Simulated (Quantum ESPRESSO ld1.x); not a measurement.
Species: Po22+. Configuration: [Kr] 4d10 4f14 5s2 (the NIST ground configuration). All-electron calculation, Dirac Kohn-Sham, BLYP, spin-unpolarised, spherical densities, point nucleus. Program: ld1.x of Quantum ESPRESSO 7.5.

Spin-orbit splittings of the eigenvalues, e(l+1/2) - e(l-1/2), with zeta = 2 splitting/(2l+1) and mean radii in bohr:

shell  occ.  splitting (eV)  zeta (eV)  <r> j=l-1/2  <r> j=l+1/2
2p        6            2459       1640      0.05289      0.06206
3p        6           553.7      369.1       0.1585       0.1752
3d       10           117.1      46.85       0.1518       0.1568
4p        6           139.3      92.90       0.3679       0.4015
4d       10           26.37      10.55       0.4019       0.4121
4f       14           6.428      1.837       0.4084       0.4133

Time and hardware: the run behind this took 1.4 s (wall time) on one thread (processor not recorded).
